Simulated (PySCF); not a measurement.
Molecule: SMILES [O]=[Cr](=[O])([Cl])[Cl], Cl2CrO2.

Cartesian coordinates in Å; atom numbers follow the order of the lines, from 1:
```xyz
5

O    -0.465   -0.851    1.259
Cr   -0.059   -0.110   -0.012
O    -0.790   -0.732   -1.196
Cl   -0.612    1.921    0.154
Cl    2.018   -0.332   -0.302
```

Geometry PBE0-D3(BJ)/def2-SVP throughout; GIAO in PySCF, gas phase, one conformer, non-relativistic; equivalent atoms averaged; basis pcSseg-2.

Question: How do the absolute shieldings σ depend on the functional? (ppm; last column core-seconds on shared hosts with different chips, so compare them loosely)

Answer: 
```
functional                    kind    O1/O3       Cr2  Cl4/Cl5  core-s
        HF            Hartree–Fock  -6005.8  -14977.1    275.7      20
       LDA                     LDA   -932.6   -2659.9    131.7      30
       PBE                     GGA   -917.1   -2637.9    191.3      39
      BLYP                     GGA   -935.6   -2696.8    150.9      38
      BP86                     GGA   -919.8   -2647.7    178.3      39
      OPBE                     GGA   -899.1   -2629.8    228.6      32
       KT2                     GGA   -903.5   -2652.6    227.2      36
       KT3                     GGA   -907.9   -2686.2    223.9      34
     B97-D                     GGA   -933.4   -2743.2    151.1      36
     B3LYP           global hybrid  -1177.7   -3294.7    160.1      23
      PBE0           global hybrid  -1222.4   -3387.4    209.1      22
  mPW1PW91           global hybrid  -1233.4   -3413.2    196.2      22
      WP04           global hybrid  -1175.2   -3339.1     19.7      43
     B97-2           global hybrid  -1177.0   -3322.9    192.9      38
 BHandHLYP           global hybrid  -1737.3   -4683.5    196.8      50
 CAM-B3LYP  range-separated hybrid  -1288.7   -3417.3    231.3      35
   wB97X-D  range-separated hybrid  -1264.6   -3398.6    258.7      58
   LC-wPBE  range-separated hybrid  -1249.9   -3093.6    365.3      72
```

Question: Which nucleus moves most, in ppm?

Answer: Cr2 (Cr bonded to 2 Cl, 2 O): from -14977.1 ppm with HF to -2629.8 ppm with OPBE. The smallest spread is 345.6 ppm, at Cl4/Cl5.

Hardware for the timed runs behind this: one thread of Arm Neoverse V1 (where recorded). Some machines were shared with other jobs.
